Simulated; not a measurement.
The numbers below are computed, except where a source is named.
Q: Isoelectronic series with 34 electrons, all held in the configuration [Ar] 3d10 4s2 4p4, which need not be the ground one along the series. Level of theory: non-relativistic Kohn-Sham, PBE, spin-polarised, spherical densities, point nucleus; open shells are filled with parallel spins first (spin-orbit coupling, left out, can overturn this in heavy ions) (a radial shooting solver on a logarithmic mesh with Libxc functionals). Total energies (hartree) and screening constants sigma, defined by e = -(Z - sigma)^2 / (2 n^2) hartree:

ion    E (hartree)  4p down   4p up  4s down   4s up
Re41+  -14713.6974   26.851  26.743   25.804  25.698
Ir43+  -15588.8171   26.814  26.706   25.766  25.660
Au45+  -16489.4468   26.779  26.672   25.731  25.625
Tl47+  -17415.5857   26.747  26.641   25.698  25.593
Bi49+  -18367.2329   26.717  26.611   25.667  25.562
At51+  -19344.3878   26.689  26.584   25.638  25.534
Fr53+  -20347.0497   26.663  26.558   25.611  25.507

Estimate the row of Ac55+.

A: E (hartree) -21375.2181; 4p down 26.638; 4p up 26.533; 4s down 25.586; 4s up 25.482.

Run times: 8 timed runs behind this took 0.16 to 0.17 s of wall time each (median 0.17 s), on one thread (processor not recorded).
